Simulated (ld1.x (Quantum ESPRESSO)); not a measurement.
**LDA (PZ) ultrasoft dataset for Hf, scalar-relativistic all-electron reference.**

ld1.x (Quantum ESPRESSO) 7.5 input, shortened:

```
&input
   title='Hf', zed=72., rel=1, dft='PZ', iswitch=3,
   config='[Xe] 4f14 5d2 6s0 6p0'
 /
 &inputp
   pseudotype=3, tm=.true., lloc=-1, rcloc=1.60,
   nlcc=.false.,
   which_augfun='PSQ', rmatch_augfun_nc=.true.
 /
6
5S  1  0   2.00   0.00  1.55  1.90  0.0
6S  2  0   0.00   0.00  1.55  1.90  0.0
5P  2  1   6.00   0.00  1.75  2.25  0.0
6P  3  1   0.00   0.00  1.75  2.25  0.0
5D  3  2   2.00   0.00  0.40  0.55  0.0
5D  3  2   0.00  -0.75  0.40  0.55  0.0
 &test
   configts(1)='5s2 5p6 5d2 6s0 6p0'
 /
```

All-electron outer shells of the reference configuration (LDA (PZ), scalar-relativistic, ld1.x):

| shell | level (eV) | outermost node (bohr) | outermost maximum (bohr) |
| --- | --- | --- | --- |
| 5s | -82.38 | 0.55 | 1.01 |
| 5p | -50.89 | 0.60 | 1.16 |
| 4f | -32.26 | – | 0.45 |
| 6s | -17.80 | 1.36 | 2.65 |
| 5d | -17.02 | 0.67 | 1.65 |
| 6p | -12.13 | 1.62 | 3.31 |

Does the generator finish with these settings?

No. ld1.x (Quantum ESPRESSO) 7.5 stopped with "chargeps: negative rho": the pseudo-density turned negative during the self-consistent test, most likely because a state had been found with a wrong node count and its wave set to zero before. The 5d radius of 0.55 bohr lies inside the outermost node of the all-electron wave at 0.67 bohr. Before that it printed "Warning: n=3, l=2 expected 0 nodes, found 1".

The calculation behind this lasted 0.16 s of wall time on one thread (processor not recorded).
